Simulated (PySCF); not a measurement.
Match the calculated data to a structure.

All candidates are C2H11FSSi3.

| technique | computed result |
| --- | --- |
| Rotational structure | rotational constants A, B, C: 2.342, 0.509, 0.485 GHz [GFN2-xTB] |
| 1H NMR | chemical shifts (computed TMS as zero) by class: 4.88 (2 H), 4.85 (2 H), 4.61 (3 H), 4.10 (2 H), 1.16 (2 H) ppm [GIAO PBE0/pcSseg-1] |
| NMR, other nuclei | isotropic shieldings of nuclei other than C and H, by class: 411 (1 F), 401 (1 Si), 407 (1 Si), 424 (1 Si), 838 (1 S) ppm [GIAO PBE0/pcSseg-1] |
| Dipole | 3.07 D [CAM-B3LYP/def2-SVPD] |
| UV, first state | lowest singlet excitation: 5.52 eV (225 nm, f = 0.017) [TDDFT CAM-B3LYP/def2-SVPD] |
| 13C NMR | chemical shifts (computed TMS as zero) by class: 86.0 (1 C), 16.2 (1 C) ppm [GIAO PBE0/pcSseg-1] |

Electronic properties: PySCF, gas phase, density fitting. Levels stand in brackets. The structure is a single GFN2-xTB conformer in the gas phase; no vibrational or solvent corrections. Each NMR value is the plain mean over a class of atoms that symmetry, rotation or inversion makes alike.

Question: Which candidate is it?
A. `C[SiH2]SC[Si@@H](F)[SiH3]`
B. `FCC[SiH2][SiH2]S[SiH3]`
C. `C[SiH2]S[Si@@H]([SiH3])CF`
D. `C[SiH2]CS[Si@@H](F)[SiH3]`

Answer: B. It is `FCC[SiH2][SiH2]S[SiH3]`. Numbering: `[F:1][CH2:2][CH2:3][SiH2:4][SiH2:5][S:6][SiH3:7]`. Its formula, C2H11FSSi3, gives 0 degrees of unsaturation, so no ring and no π bond. 2 carbons fall into 2 classes; from least to most shielded: sp3 C–F carbon [C2] (86.0 ppm), sp3 carbon bound to silicon [C3] (16.2 ppm). Hydrogen classes from least to most shielded: 2 H on an SiH2 silicon, Si5 (4.88 ppm), 2 H on an sp3 C–F carbon, C2 (4.85 ppm, a mean of values up to 0.7 ppm apart in this geometry), 3 H on an SiH3 silicon, Si7 (4.61 ppm), 2 H on an SiH2 silicon, Si4 (4.10 ppm), 2 H on an sp3 carbon bound to silicon, C3 (1.16 ppm). The other shieldings belong to: 411 ppm, alkyl fluorine [F1]; 401 ppm, SiH2 silicon [Si5]; 407 ppm, SiH3 silicon [Si7]; 424 ppm, SiH2 silicon [Si4]; 838 ppm, sulfur bonded to 2 Si [S6]. The optimised geometry has point group C1 and is an asymmetric top.

The others, at the same levels:
- `C[SiH2]CS[Si@@H](F)[SiH3]` fails: its computed 13C shifts are 13.5 (1 C), -8.1 (1 C) ppm, 1H shifts are 6.07 (1 H), 4.49 (1 H), 4.25 (1 H), 3.47 (3 H), 2.29 (1 H), 1.77 (1 H), 0.34 (3 H) ppm and rotational constant A is 2.754 GHz (against 2.342 GHz).
- `C[SiH2]S[Si@@H]([SiH3])CF` fails: its computed 13C shifts are 81.0 (1 C), -3.4 (1 C) ppm, 1H shifts are 5.40 (1 H), 5.22 (1 H), 5.00 (1 H), 4.90 (1 H), 4.88 (1 H), 3.55 (3 H), 0.52 (3 H) ppm and lowest singlet excitation is 5.70 eV (218 nm, f = 0.025) (against 5.52 eV).
- `C[SiH2]SC[Si@@H](F)[SiH3]` fails: its computed 13C shifts are 16.9 (1 C), -5.8 (1 C) ppm, 1H shifts are 5.66 (1 H), 4.87 (1 H), 4.84 (1 H), 3.50 (3 H), 2.28 (1 H), 2.01 (1 H), 0.43 (3 H) ppm and smallest rotational constant is 0.415 GHz (against 0.485 GHz).

Each candidate is one conformer, not necessarily the lowest. The conformers computed, where there is a choice (atom-mapped SMILES and torsion angles):
- `[F:1][CH2:2][CH2:3][SiH2:4][SiH2:5][S:6][SiH3:7]`: F1–C2–C3–Si4 58°, C2–C3–Si4–Si5 -62°, C3–Si4–Si5–S6 -162°, Si4–Si5–S6–Si7 -67°
- `[CH3:1][SiH2:2][CH2:3][S:4][Si@@H:5]([F:6])[SiH3:7]`: C1–Si2–C3–S4 62°, Si2–C3–S4–Si5 178°, C3–S4–Si5–F6 49°
- `[CH3:1][SiH2:2][S:3][Si@@H:4]([SiH3:5])[CH2:6][F:7]`: C1–Si2–S3–Si4 -177°, Si2–S3–Si4–Si5 74°, S3–Si4–C6–F7 -174°
- `[CH3:1][SiH2:2][S:3][CH2:4][Si@@H:5]([F:6])[SiH3:7]`: C1–Si2–S3–C4 177°, Si2–S3–C4–Si5 180°, S3–C4–Si5–F6 174°

Wall time of the runs with 18 atoms in the input: PBE0/pcSseg-1 NMR shielding (4 runs), 34 to 61 s each; TDDFT CAM-B3LYP/def2-SVPD (4 runs), 83 s to 2.4 min each. They ran on one thread of Arm Neoverse N1 or Arm Neoverse V2. Each time covers all that its run computed. The hosts were shared, so the times are rough.
